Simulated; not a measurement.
Harmonic frequencies (cm⁻¹) at PBE0-D4/def2-TZVP from the program: 183, 253, 270, 366, 376, 392, 464, 761, 779, 806, 817, 903, 904, 921, 986, 1584, 2274, 3599, 3691, 3916, 3918.

Each molecule was computed in one conformer, which needn't be the lowest.

(1) Which molecule is it?
A. `CO[Si](N)(F)F`
B. `F[SiH2]O[SiH3]`
C. `N[SiH](O)O`
D. `C[Si](F)(Cl)C#N`

Answers

(1) C.

Wall-clock times of runs on species here: PBE0-D4/def2-TZVP vibrational analysis (4 runs), 1.7 to 2.9 min each. They ran on 2 to 4 threads of AMD EPYC 7R13 or Arm Neoverse V1 (where recorded), plus one NVIDIA H100 GPU for one of the runs. Some shared hosts and GPUs; development build.
